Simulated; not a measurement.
`[CH3][In]([F])[F]` + `C[Se][GaH][F]` → `C[Se][In]([F])[F]` + `[CH3][GaH][F]`  (redistribution)

Program: an electronic-structure code. Geometries: PBE0-D4/def2-TZVP. ΔE: electronic, gas phase. CBS: MP2 limit from def2 TZ/QZ plus the TZ coupled-cluster correction, frozen cores. Functionals use def2-TZVPP. def2 core potentials past Kr. For Ga, In, Se outer-core shells are correlated without core-valence functions, which leaves a few kJ/mol of doubt a bond. Scalar relativity is left out up to krypton. One conformer a species, not always the lowest.

| level | ΔE (eV) |
| --- | --- |
| PBE-QIDH | 0.07 |
| revPBE | 0.05 |
| BLYP | 0.05 |
| CCSD/def2-TZVPP | 0.08 |

What does CCSD(T)/CBS give? (Estimate.)

The program gave: +0.04 eV. The listed levels differ from it by 0.03, 0.01, 0.01, 0.04 eV.

Largest T1 diagnostic among the species: 0.016.

Leaving LDA and LC-ωPBE aside and taking each functional with its dispersion term where it has one, the values, not all of them listed here, spread over 0.03 eV, from BHLYP-D4 to PBE-D4. LDA lies +0.04 eV from PBE without D4. In def2-TZVPP, CCSD(T) changes the Hartree–Fock value by +0.08 eV (the triples alone add +0.01 eV) and MP2 changes it by +0.08 eV.

CCSD(T)/CBS has its own doubt, a few kJ/mol and more with outer-core shells, so smaller differences from it don't rank the levels.

Wall-clock times of runs on species here (7 to 8 atoms): PBE-D4/def2-TZVPP single point (4 runs), 1.2 to 2.5 s each; CCSD(T)/def2-TZVPP single point (4 runs), 24 s to 4.2 min each. They ran on 4 threads of Arm Neoverse V1 or Arm Neoverse V2 (where recorded). Some hosts were shared, so the times are rough. The program was a development build.
